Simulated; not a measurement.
Coupled-cluster run, C2H4F3GaO (`FC(F)(F)C[O][GaH2]`).

```yaml
crystal:
  periodic: [false, false, false]
  atoms:
    - {symbol: F, position_ang: [0.431841, -0.978397, 2.042291]}
    - {symbol: C, position_ang: [-0.275541, -1.063113, 0.915954]}
    - {symbol: F, position_ang: [-1.299533, -1.895327, 1.135853]}
    - {symbol: F, position_ang: [0.520405, -1.638368, -0.006785]}
    - {symbol: C, position_ang: [-0.772662, 0.286369, 0.436713]}
    - {symbol: O, position_ang: [0.285823, 1.128321, 0.143432]}
    - {symbol: Ga, position_ang: [1.120344, 1.104202, -1.452391]}
    - {symbol: H, position_ang: [-1.432292, 0.084656, -0.419433]}
    - {symbol: H, position_ang: [-1.382808, 0.708623, 1.242875]}
    - {symbol: H, position_ang: [2.452579, 1.899890, -1.448349]}
    - {symbol: H, position_ang: [0.351845, 0.363135, -2.590160]}
basis:
  gaussian: {orbitals: def2-TZVPP}
correlation: {method: ccsd_t, frozen_orbitals: {C: 1, F: 1, Ga: 14, H: 0, O: 1}}
output: {orbitals: {seedname: orbitals}}
```

```sh
$ dft run in.yaml --threads 2 --pin off --events-out ev --progress --plain --backend cuda
```

Output of the program, abridged:

```
Functional definition: HF
1855 factors; integrals over basis functions are off by at most 9.4e-4 eV
mean field evaluation 1: about -64613.5857 eV, gradient 5.3e1 eV
mean field evaluation 2: about -64613.8701 eV, gradient 5.3e1 eV
mean field evaluation 4: about -64619.1746 eV, gradient 4.9e0 eV
mean field evaluation 8: about -64619.2543 eV, gradient 4.4e-1 eV
mean field -64619.25528763 eV, -2374.7138313159 hartree, gradient 3.8e-6 eV, S^2 0.000000; 0 other end points of the search recorded, 0 dependent functions left out
20 core orbitals not correlated, not the lowest: weight in the atoms' cores, before any rotation towards them, 0.920 or more for the frozen orbitals, at most 0.084 for the correlated occupied ones
reference -64619.25528763 eV, -2374.7138313159 hartree; 21, 21 occupied and 249, 249 virtual orbitals, 1855 factors
second order -37.40132756 eV of doubles, -0.00000000 eV of singles
cycle   1  -37.07823353 eV  change    3.2e-1 eV  update   1.3e-1
cycle   2  -37.90644663 eV  change   -8.3e-1 eV  update   3.8e-2
cycle   3  -38.10066910 eV  change   -1.9e-1 eV  update   2.0e-2
cycle   4  -38.07348648 eV  change    2.7e-2 eV  update   4.8e-3
cycle   5  -38.07039834 eV  change    3.1e-3 eV  update   2.7e-3
cycle   6  -38.07333343 eV  change   -2.9e-3 eV  update   8.8e-4
cycle   7  -38.07302832 eV  change    3.1e-4 eV  update   3.9e-4
cycle   8  -38.07273961 eV  change    2.9e-4 eV  update   1.0e-4
cycle   9  -38.07279407 eV  change   -5.4e-5 eV  update   4.6e-5
cycle  10  -38.07282798 eV  change   -3.4e-5 eV  update   1.5e-5
perturbative correction -1.28205112 eV, -0.0471145098 hartree
Total energy: -64658.61016673 eV, -2376.1600964473 hartree
```

Hardware: 2 threads of an AMD EPYC 7R13 on a shared host and a share of an NVIDIA H100 80 GB. Wall time 13 s, peak host memory 0.85 GiB.

The correlation energy is -39.355 eV, 3.3 % of it from (T); the T1 diagnostic reads 0.0128.
